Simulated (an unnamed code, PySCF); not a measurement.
C₂H₈Cl₂Si₂ (SMILES [SiH3]CC[SiH](Cl)Cl), singlet, at a GFN2-xTB geometry, atoms displaced at random by about 0.03 Å a coordinate. Base run: HF/STO-3G, gradient (PySCF).

The PySCF input:
```python
from pyscf import gto, scf

mol = gto.M(
    atom='''
Si   -3.484617   -0.738842    0.243438
C    -1.601378   -0.907853    0.389088
C    -0.829303    0.379091    0.274481
Si    1.105683    0.102569    0.393857
Cl    1.669780   -1.078727   -1.092649
Cl    2.005156    1.902479    0.126774
H    -3.823298   -0.119248   -1.072505
H    -3.912544    0.218636    1.313569
H    -4.123095   -1.952179    0.405561
H    -1.261592   -1.609814   -0.376454
H    -1.375093   -1.331801    1.362770
H    -1.040727    0.872000   -0.710481
H    -1.145064    1.034143    1.014899
H     1.440463   -0.378543    1.645254
''',
    basis='sto-3g',
    charge=0,
    spin=0,
    verbose=4,
)

mf = scf.RHF(mol)
mf.kernel()
g = mf.nuc_grad_method()
grad = g.kernel()
```

Programs used: unnamed code, PySCF; a row that names a program was run with it.

The coordinate followed is y of atom 1.

The base run was repeated with changes; each row names its change, and settings that it needs were set with it.

```json
[
 {"change": "base", "dE/dx (Eh/bohr)": "-0.073694", "net force (Eh/bohr)": "0.000000"},
 {"change": "finite difference step (bohr) = 1e-5; conv_tol = 1e-11", "dE/dx (Eh/bohr)": "-0.073695", "net force (Eh/bohr)": "-"},
 {"change": "finite difference step (bohr) = 1e-4; conv_tol = 1e-11", "dE/dx (Eh/bohr)": "-0.073694", "net force (Eh/bohr)": "-"},
 {"change": "conv_tol = 1e-6", "dE/dx (Eh/bohr)": "-0.073695", "net force (Eh/bohr)": "0.000000"},
 {"change": "code = unnamed", "dE/dx (Eh/bohr)": "-0.073693", "net force (Eh/bohr)": "0.000000"},
 {"change": "conv_tol = 1e-4", "dE/dx (Eh/bohr)": "-0.073695", "net force (Eh/bohr)": "0.000000"},
 {"change": "density fitting = on; auxbasis_response = off", "dE/dx (Eh/bohr)": "-0.073737", "net force (Eh/bohr)": "0.000656"},
 {"change": "finite difference step (bohr) = 0.05; conv_tol = 1e-11", "dE/dx (Eh/bohr)": "-0.073844", "net force (Eh/bohr)": "-"},
 {"change": "finite difference step (bohr) = 0.01; conv_tol = 1e-11", "dE/dx (Eh/bohr)": "-0.073700", "net force (Eh/bohr)": "-"},
 {"change": "finite difference step (bohr) = 1e-3; conv_tol = 1e-11", "dE/dx (Eh/bohr)": "-0.073694", "net force (Eh/bohr)": "-"},
 {"change": "density fitting = on", "dE/dx (Eh/bohr)": "-0.073679", "net force (Eh/bohr)": "0.000000"},
 {"change": "finite difference step (bohr) = 0.2; conv_tol = 1e-11", "dE/dx (Eh/bohr)": "-0.076089", "net force (Eh/bohr)": "-"}
]
```

The net force is zero for an exact gradient.
